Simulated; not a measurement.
`CC[N](C)[Zr]([OH])([F])[O]C` + `C[Se]BCl` → `C[O][Zr]([OH])([F])[Se]C` + `CCN(C)BCl`  (redistribution)

Gas-phase electronic energies from the program, PBE0-D4/def2-TZVP geometries. CBS: MP2 limit from def2 TZ/QZ plus the TZ coupled-cluster correction, frozen cores. def2 core potentials past Kr. For Se, Zr outer-core shells are correlated without core-valence functions, which leaves a few kJ/mol of doubt a bond. Scalar relativity is left out up to krypton. Each species was taken in one conformer, which may not be the lowest.

`CC[N](C)[Zr]([OH])([F])[O]C`:

Cartesian coordinates in Å:
```
C -0.207 2.092 0.245
C 1.002 1.367 0.802
N 1.198 0.069 0.198
C 2.350 -0.614 0.742
Zr -0.010 -0.733 -1.236
O 0.771 -2.442 -1.692
F -0.075 0.453 -2.764
O -1.808 -0.924 -0.588
C -3.036 -0.910 0.057
H -1.129 1.533 0.434
H -0.114 2.257 -0.833
H -0.320 3.071 0.715
H 0.893 1.258 1.894
H 1.900 1.987 0.648
H 2.249 -0.779 1.825
H 3.272 -0.035 0.585
H 2.485 -1.589 0.267
H 0.720 -3.339 -2.011
H -3.298 -1.914 0.410
H -3.018 -0.239 0.924
H -3.824 -0.570 -0.623
```

`C[Se]BCl`:

Cartesian coordinates in Å:
```
C 0.980 0.891 -0.363
Se 0.220 -0.819 -0.915
B -1.125 -1.025 0.416
Cl -2.148 -2.440 0.399
H 0.869 1.601 -1.180
H 0.450 1.246 0.518
H 2.034 0.747 -0.136
H -1.279 -0.200 1.262
```

`C[O][Zr]([OH])([F])[Se]C`:

```xyz
14

C    -2.141    1.097   -0.239
O    -0.857    0.684   -0.578
Zr    0.958    0.234   -0.914
O     1.950    1.673   -1.685
F     0.964   -1.338   -2.016
Se    2.041   -0.343    1.358
C     0.756   -1.819    1.611
H    -2.877    0.355   -0.564
H    -2.226    1.224    0.845
H    -2.375    2.052   -0.719
H     2.214    2.489   -2.100
H    -0.051   -1.487    2.260
H     1.297   -2.641    2.077
H     0.347   -2.179    0.665
```

`CCN(C)BCl`:

Cartesian coordinates in Å:
```
C -1.512 0.775 0.653
C -0.922 -0.217 -0.334
N 0.514 -0.387 -0.182
C 1.308 0.650 -0.805
B 1.115 -1.420 0.516
Cl 0.158 -2.683 1.312
H -1.058 1.764 0.557
H -2.586 0.886 0.484
H -1.362 0.427 1.677
H -1.398 -1.189 -0.206
H -1.121 0.108 -1.362
H 2.366 0.459 -0.632
H 1.129 0.679 -1.885
H 1.067 1.637 -0.396
H 2.302 -1.490 0.603
```

```tsv
species	CCSD(T)/CBS(def2) energy (Eh)
`CC[N](C)[Zr]([OH])([F])[O]C`	-511.49946
`C[Se]BCl`	-2925.79549
`C[O][Zr]([OH])([F])[Se]C`	-2778.40118
`CCN(C)BCl`	-658.93219
```

Task: Work out ΔE.

Result: ΔE = (-2778.40118) + (-658.93219) − (-511.49946) − (-2925.79549) = -0.03842 Eh = -1.05 eV.

Largest T1 diagnostic among the species: 0.015.

The D4 term adds +0.03 eV with B3LYP and +0.02 eV with PBE0; it sums over pairs of atoms, weighted by their polarisabilities, and B3LYP, whose exchange is more repulsive, gets the larger term. In def2-TZVPP, CCSD(T) changes the Hartree–Fock value by +0.21 eV (the triples alone add +0.02 eV) and MP2 changes it by +0.20 eV.

B3LYP here is the variant with VWN-RPA as its local correlation; programs differ in this.

Wall times of runs on species here (8 to 21 atoms): PBE0-D4/def2-TZVPP single point (4 runs), 2.3 to 20 s each on 2 to 4 threads, plus one NVIDIA H100 GPU for 3 of the runs; CCSD(T)/def2-TZVPP single point (4 runs), 13 to 75 s each on 2 to 4 threads, plus one NVIDIA H100 GPU for 3 of the runs; PBE0-D4/def2-TZVP relaxation (4 runs), 35 s to 1.7 min each on 2 to 4 threads, plus one NVIDIA H100 GPU for 3 of the runs; PBE0-D4/def2-TZVP vibrational analysis (2 runs), 91 s to 2.5 min each on 2 to 4 threads, plus one NVIDIA H100 GPU for one of the runs. They ran on AMD EPYC 7R13 or Arm Neoverse V1 (where recorded). Some hosts and some GPUs were shared, and the program was a development build.
